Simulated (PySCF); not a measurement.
C2H2BF.
Cartesian coordinates in Å at the PBE0-D3(BJ)/def2-SVP level; atoms count from 1:
```xyz
6
C2H2BF angstrom
C      1.4820    0.4630   -0.3310
C      0.3657    0.1469    0.0376
B     -1.0349   -0.2905    0.4556
F     -1.6261    0.3046    1.4742
H      2.4684    0.7449   -0.6552
H     -1.6314   -1.1737   -0.1105
```

Method: EOM-EE-CCSD/aug-cc-pVDZ in PySCF, restricted Hartree–Fock reference, frozen core, non-relativistic, gas phase, PBE0-D3(BJ)/def2-SVP geometry.

**Question.** Give the EOM-CCSD singlets and triplets.

**Answer.** 
```json
{"state": "singlet 1", "E (eV)": "5.50", "Eh": "0.2023", "main singles (HF orbitals, share of the singles part)": "HOMO→LUMO+5 48 %, HOMO→LUMO+1 38 %"}
{"state": "singlet 2", "E (eV)": "6.42", "Eh": "0.2358", "main singles (HF orbitals, share of the singles part)": "HOMO-1→LUMO+5 38 %, HOMO-1→LUMO+1 31 %"}
{"state": "singlet 3", "E (eV)": "6.90", "Eh": "0.2535", "main singles (HF orbitals, share of the singles part)": "HOMO-2→LUMO+1 41 %, HOMO-2→LUMO+5 38 %, HOMO-2→LUMO+8 9 %"}
{"state": "singlet 4", "E (eV)": "7.48", "Eh": "0.2750", "main singles (HF orbitals, share of the singles part)": "HOMO-1→LUMO+7 31 %, HOMO-1→LUMO+6 16 %, HOMO-1→LUMO+14 15 %"}
{"state": "triplet 1", "E (eV)": "4.65", "Eh": "0.1710", "main singles (HF orbitals, share of the singles part)": "HOMO-1→LUMO+5 41 %, HOMO-1→LUMO+1 27 %, HOMO-1→LUMO+15 8 %"}
{"state": "triplet 2", "E (eV)": "5.08", "Eh": "0.1867", "main singles (HF orbitals, share of the singles part)": "HOMO→LUMO+5 46 %, HOMO→LUMO+1 34 %"}
```

**Question.** What is the vertical gap between the lowest excited singlet and the lowest triplet?

**Answer.** 5.50 − 4.65 = 0.85 eV (82 kJ/mol).

The first EOM-IP-CCSD ionisation energy is 11.39 eV, 3.91 eV above the highest singlet listed and 5.89 eV above the lowest.

T1 diagnostic 0.015. EOM-CCSD puts states of mainly double-excitation character too high. An iterative search for so few roots can pass over a low state.

Timing: the PySCF run behind this (6 atoms in its input) took 3.5 min of wall time on one thread of Intel Xeon Platinum 8559C, with a peak memory of 1.3 GiB. The host was shared, so the time is rough.
